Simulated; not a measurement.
All-electron atom: Pa V in [Rn] 7s1 (not the ground configuration).

Method: scalar-relativistic Kohn-Sham, PBE, spin-polarised, spherical densities, finite nucleus; open shells are filled with parallel spins first (spin-orbit coupling, left out, can overturn this in heavy ions); Fermi nuclear charge, rms radius 5.6995 fm; computed with a radial shooting solver on a logarithmic mesh with Libxc functionals.

Energy parts (eV):
part                       energy
total                  -739816.43
kinetic                 865132.99
electron-nucleus      -1864446.35
Hartree                 272036.90
exchange-correlation    -12539.97

Orbitals (lengths in bohr, moments of r in powers of bohr; <r^-3> diverges for s and p1/2):
orbital  occ.  eigenvalue (eV)   <1/r>       <r^4>  <r^-3>
1s up       1        -112934.0   120.2   2.077e-07       -
1s down     1        -112934.0   120.2   2.077e-07       -
2s up       1        -21067.79   28.33  0.00002860       -
2s down     1        -21067.78   28.33  0.00002860       -
2p up       3        -17587.69   23.82  0.00002574   45340
2p down     3        -17587.69   23.82  0.00002574   45340
3s up       1        -5334.142   10.46    0.001010       -
3s down     1        -5334.132   10.46    0.001010       -
3p up       3        -4364.687   9.181    0.001194   10950
3p down     3        -4364.678   9.181    0.001194   10950
3d up       5        -3506.320   8.530   0.0009209    1229
3d down     5        -3506.311   8.530   0.0009209    1229
4s up       1        -1383.589   4.559     0.02055       -
4s down     1        -1383.574   4.559     0.02055       -
4p up       3        -1066.522   4.023     0.02839    2861
4p down     3        -1066.506   4.023     0.02839    2861
4d up       5        -741.5989   3.634     0.03589   291.9
4d down     5        -741.5807   3.634     0.03589   291.9
4f up       7        -395.5050   3.288     0.04242   64.78
4f down     7        -395.4865   3.288     0.04241   64.79
5s up       1        -340.2785   2.047      0.3764       -
5s down     1        -340.2468   2.047      0.3763       -
5p up       3        -242.6796   1.771      0.6156   668.9
5p down     3        -242.6401   1.771      0.6152   669.0
5d up       5        -138.1601   1.470       1.254   55.75
5d down     5        -138.0987   1.471       1.252   55.78
6s up       1         -86.6489  0.9047       7.839       -
6s down     1         -86.5023  0.9058       7.766       -
6p up       3         -61.1336  0.7478       15.88   127.7
6p down     3         -60.8768  0.7512       15.54   129.0
7s up       1         -32.2879  0.4261       138.2       -
7s down     0         -31.3428  0.4298       133.0       -

The highest occupied level is 7s up at -32.288 eV. The spin density at the nucleus is 326.5 e/bohr^3 (1s 1.0, 2s 0.3, 3s 0.1, 4s 0.0, 5s -0.1, 6s -3.3, 7s 328.5). The density falls to 0.001 e/bohr^3 at r = 4.08 bohr. Summed over all electrons, <r^2> = 54.11 bohr^2, which gives a Langevin (diamagnetic) susceptibility term of -42.9 x 10^-6 cm^3/mol. Spin moment in Bohr magnetons: 1. The electron density at the nucleus is 6.298e+06 e/bohr^3 (large components only).

The calculation behind this took 0.29 s of wall time on one thread (processor not recorded).
